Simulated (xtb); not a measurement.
xtb input (GFN2-xTB):

```bash
xtb mol.xyz --gfn 2 --ohess tight --chrg -1 --uhf 0
```
mol.xyz:
```
8

I      1.89573560    -0.85418712     0.46908881
C     -0.20297561    -0.19394710     0.02544208
C     -1.27317280    -1.08952242     0.13241131
C     -2.39803862    -0.43211369    -0.18894192
Se    -2.12854924     1.49260823    -0.68282806
C     -0.34070724     1.04623026    -0.35463983
H     -3.45369677    -0.79145656    -0.23649210
H      0.45810985     1.83714352    -0.42225292
```

Output (the five-membered ring opens during the optimisation: the bond between C4 and Se5 breaks, so the final distances, frequencies and energies are those of the open-chain anion HC≡C–C(I)=CH–Se⁻):

```
           -------------------------------------------------
          |                Calculation Setup                |
           -------------------------------------------------

           -------------------------------------------------
          |                 G F N 2 - x T B                 |
           -------------------------------------------------

        Reference                      10.1021/acs.jctc.8b01176
      * Hamiltonian:
        H0-scaling (s, p, d)           1.850000    2.230000    2.230000
        zeta-weighting                 0.500000
      * Dispersion:
        s8                             2.700000
        a1                             0.520000
        a2                             5.000000
        s9                             5.000000
      * Repulsion:
        kExp                           1.500000    1.000000
        rExp                           1.000000
      * Coulomb:
        alpha                          2.000000
        third order                    shell-resolved
        anisotropic                    true
        a3                             3.000000
        a5                             4.000000
        cn-shift                       1.200000
        cn-exp                         4.000000
        max-rad                        5.000000

          ...................................................
          :                      SETUP                      :
          :.................................................:
          :  # basis functions                  38          :
          :  # atomic orbitals                  36          :
          :  # shells                           16          :
          :  # electrons                        32          :
          :  max. iterations                   250          :
          :  Hamiltonian                  GFN2-xTB          :
          :  restarted?                      false          :
          :  GBSA solvation                  false          :
          :  PC potential                    false          :
          :  electronic temp.          300.0000000     K    :
          :  accuracy                    1.0000000          :
          :  -> integral cutoff          0.2500000E+02      :
          :  -> integral neglect         0.1000000E-07      :
          :  -> SCF convergence          0.1000000E-05 Eh   :
          :  -> wf. convergence          0.1000000E-03 e    :
          :  Broyden damping             0.4000000          :
          :  net charge                         -1          :
          :  unpaired electrons                  0          :
          ...................................................

 iter      E             dE          RMSdq      gap      omega  full diag
   1    -16.8163076 -0.168163E+02  0.993E+00    2.95       0.0  T
   2    -16.8562371 -0.399294E-01  0.500E+00    1.87       1.0  T
   3    -16.8413116  0.149254E-01  0.232E+00    2.35       1.0  T
   4    -16.8506853 -0.937367E-02  0.186E+00    1.70       1.0  T
   5    -16.8671320 -0.164467E-01  0.957E-01    1.93       1.0  T
   6    -16.8691946 -0.206265E-02  0.462E-01    1.96       1.0  T
[...]

 * 5 selected distances

     #   Z          #   Z                                           value/Å
     3   6 C        4   6 C                                       1.2040534
     2   6 C        6   6 C                                       1.3355369
     5  34 Se       6   6 C                                       1.8528081 (max)
Molecule has the following symmetry elements: (sigma)
It seems to be the Cs point group
     4   6 C        7   1 H                                       1.0483658 (min)
     6   6 C        8   1 H                                       1.0830993

 * 3 distinct bonds (by element types)

   Z      Z             #   av. dist./Å        max./Å        min./Å
   1 H    6 C           2     1.0657325     1.0830993     1.0483658
   6 C    6 C           2     1.2697951     1.3355369     1.2040534
   6 C   34 Se          1     1.8528081     1.8528081     1.8528081

           -------------------------------------------------
          |               Frequency Printout                |
           -------------------------------------------------
 projected vibrational frequencies (cm⁻¹)
eigval :       -0.00    -0.00    -0.00     0.00     0.00     0.00
eigval :       93.78   143.00   144.41   185.61   210.80   363.31
eigval :      398.63   555.39   582.41   676.84   695.46   781.81
eigval :      994.82  1246.74  1559.12  2218.28  3010.84  3394.27
 reduced masses (amu)
   1: 44.63   2: 74.50   3: 93.04   4:107.20   5: 85.67   6: 68.08   7: 26.46   8: 41.46
   9: 21.03  10: 81.12  11: 10.87  12: 20.23  13: 10.34  14: 10.62  15:  4.14  16:  8.08
  17: 16.14  18:  3.29  19: 10.28  20:  3.31  21: 11.85  22: 11.15  23:  1.83  24:  2.45
 IR intensities (km·mol⁻¹)
   1:  1.95   2:  1.63   3:  3.32   4:  0.15   5:  2.91   6:  5.43   7:  1.09   8:  1.88
   9:  6.40  10:  1.98  11:  0.50  12:  2.69  13:  8.25  14:  9.63  15: 10.40  16: 54.76
  17: 10.81  18:  2.35  19: 62.88  20: 27.72  21:109.99  22: 71.13  23: 57.41  24:  2.30
 Raman intensities (Ä⁴*amu⁻¹)
   1:  0.00   2:  0.00   3:  0.00   4:  0.00   5:  0.00   6:  0.00   7:  0.00   8:  0.00
   9:  0.00  10:  0.00  11:  0.00  12:  0.00  13:  0.00  14:  0.00  15:  0.00  16:  0.00
  17:  0.00  18:  0.00  19:  0.00  20:  0.00  21:  0.00  22:  0.00  23:  0.00  24:  0.00
 output can be read by thermo (or use thermo option).
 writing <g98.out> molden fake output.
 recommended (thermochemical) frequency scaling factor: 1.0
           -------------------------------------------------
          |             Thermodynamic Functions             |
           -------------------------------------------------

cs  symmetry found (for desy threshold:  0.10E+00) used in thermo

          ...................................................
          :                      SETUP                      :
          :.................................................:
          :  # frequencies                          18      :
          :  # imaginary freq.                       0      :
          :  linear?                             false      :
          :  only rotor calc.                    false      :
          :  symmetry                               cs      :
          :  rotational number                       1      :
          :  scaling factor                  1.0000000      :
          :  rotor cutoff                   50.0000000 cm⁻¹ :
          :  imag. cutoff                  -20.0000000 cm⁻¹ :
          :.................................................:

    mode    ω/cm⁻¹     T·S(HO)/kcal·mol⁻¹    T·S(FR)/kcal·mol⁻¹   T·S(vib)
   ------------------------------------------------------------------------
       1     93.78    -1.06729 ( 92.52%)    -0.87019 (  7.48%)    -1.05255
       2    143.00    -0.82389 ( 98.53%)    -0.74521 (  1.47%)    -0.82273
       3    144.41    -0.81831 ( 98.58%)    -0.74231 (  1.42%)    -0.81723
       4    185.61    -0.67718 ( 99.48%)    -0.66797 (  0.52%)    -0.67713
       5    210.80    -0.60725 ( 99.68%)    -0.63026 (  0.32%)    -0.60732
   ------------------------------------------------------------------------

   temp. (K)  partition function   enthalpy   heat capacity  entropy
                                   cal/mol     cal/K/mol   cal/K/mol   J/K/mol
 298.15  VIB   52.5                 2869.518     17.588     17.437
         ROT  0.127E+07              888.752      2.981     30.913
         INT  0.667E+08             3758.270     20.569     48.351
         TR   0.396E+28             1481.254      4.968     42.500
Note: The following floating-point exceptions are signalling: IEEE_UNDERFLOW_FLAG IEEE_DENORMAL
normal termination of xtb
         TOT                        5239.5241    25.5371    90.8507   380.1193

       T/K    H(0)-H(T)+PV         H(T)/Eh          T*S/Eh         G(T)/Eh
   ------------------------------------------------------------------------
    298.15    0.834971E-02    0.476607E-01    0.431661E-01    0.449456E-02
   ------------------------------------------------------------------------

         :::::::::::::::::::::::::::::::::::::::::::::::::::::
         ::                  THERMODYNAMIC                  ::
         :::::::::::::::::::::::::::::::::::::::::::::::::::::
         :: total free energy         -16.733210163033 Eh   ::
         ::.................................................::
         :: total energy              -16.737704726699 Eh   ::
         :: zero point energy           0.039310943843 Eh   ::
         :: G(RRHO) w/o ZPVE           -0.034816380177 Eh   ::
         :: G(RRHO) contrib.            0.004494563666 Eh   ::
         :::::::::::::::::::::::::::::::::::::::::::::::::::::

optimized geometry written to: xtbopt.xyz

           -------------------------------------------------
          | TOTAL ENERGY              -16.737704726699 Eh   |
          | TOTAL ENTHALPY            -16.690044069794 Eh   |
          | TOTAL FREE ENERGY         -16.733210163033 Eh   |
          | GRADIENT NORM               0.000547182934 Eh/α |
          | HOMO-LUMO GAP               2.486571993965 eV   |
           -------------------------------------------------

------------------------------------------------------------------------
------------------------------------------------------------------------
 total:
 SCF:
 ANC optimizer:
 analytical hessian:
```
